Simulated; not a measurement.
The same redistribution along the group B, Al, Ga, In.

Gas-phase electronic energies from the program, PBE0-D4/def2-TZVP geometries. CCSD(T)/CBS adds triple-zeta CCSD(T) − MP2 to the extrapolated MP2 energy (def2 sets, frozen cores). This one scheme is used for every species. def2 core potentials past Kr. For Ge, In outer-core shells are correlated without core-valence functions, which leaves a few kJ/mol of doubt a bond. Scalar relativity is left out up to krypton. Each species was taken in one conformer, which may not be the lowest.

Task: Order these by ΔE at CCSD(T)/CBS, lowest first. (Estimate.)
A. `C[O][In]([OH])[F]` + `C[CH2][Ge][F]` → `[OH][In]([F])[F]` + `C[CH2][Ge][O]C`
B. `C[O][Al]([OH])[F]` + `C[CH2][Ge][F]` → `[OH][Al]([F])[F]` + `C[CH2][Ge][O]C`
C. `COB(O)F` + `C[CH2][Ge][F]` → `OB(F)F` + `C[CH2][Ge][O]C`

Result: B (-32.0 kJ/mol), A (-9.0 kJ/mol), C (+7.5 kJ/mol).

Largest T1 diagnostic: 0.018, for `[OH][In]([F])[F]`.

Wall times of runs on species here: PBE0-D4/def2-TZVP vibrational analysis (8 runs), 20 s to 4 min each. They ran on 2 to 4 threads of various AMD EPYC, Arm Neoverse and Intel Xeon processors (where recorded), plus one NVIDIA H100 GPU for one of the runs. Some shared hosts and GPUs; development build.
